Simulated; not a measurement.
Reaction (redistribution): `FB(F)[SeH]` + `C#CC[SiH2]C` → `C[SiH2]CB(F)F` + `C#C[SeH]`

Calculated with an electronic-structure code (gas phase, PBE0-D4/def2-TZVP geometries, no zero-point term in ΔE). CCSD(T)/CBS is the MP2 limit (def2-TZVPP, def2-QZVPP) plus CCSD(T) − MP2 in def2-TZVPP, frozen cores. Functionals use def2-TZVPP. For Se outer-core shells are correlated without core-valence functions, which leaves a few kJ/mol of doubt a bond. Scalar relativity is left out up to krypton. Each species was taken in one conformer, which may not be the lowest.

```
  level  ΔE (kJ/mol)
ωB97X-V         51.2
 r2SCAN         54.1
```

(1) What does CCSD(T)/CBS give? (An estimate is asked.)

Largest T1 diagnostic among the species: 0.012.

## Answers

(1) Computed: +52.1 kJ/mol. The listed levels differ from it by -0.9, 2.0 kJ/mol.

CCSD(T)/CBS has its own doubt, a few kJ/mol and more with outer-core shells, so smaller differences from it don't rank the levels.

Wall times of runs on species here: PBE0-D4/def2-TZVP vibrational analysis (2 runs), 39 to 52 s each. They ran on 2 threads of AMD EPYC 7B13 (where recorded). Some shared hosts; development build.
